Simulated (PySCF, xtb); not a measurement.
In2(mu-Cl)2(Cl)4 (Cl6In2), SMILES [Cl][In]([Cl])[Cl].[Cl][In]([Cl])[Cl] (of the two monomers; the molecule is their bridged dimer), neutral, multiplicity 1.

Harmonic wavenumbers (cm⁻¹) from GFN2-xTB in xtb at its own minimum, in rising order: 13, 31, 45, 59, 61, 66, 68, 72, 92, 94, 174, 209, 217, 222, 294, 297, 338, 341.

Task: What does B3LYP-D3(BJ)/def2-SVP (PySCF) give at its own minimum? (Estimate from the structure and the level; the computed values follow.)

Result: 10, 44, 63, 63, 79, 83, 84, 84, 115, 119, 210, 250, 269, 276, 348, 357, 400, 402. Paired by order, the mean absolute difference is 32 cm⁻¹ and the zero-point energies are 3.8 and 4.7 kcal/mol.
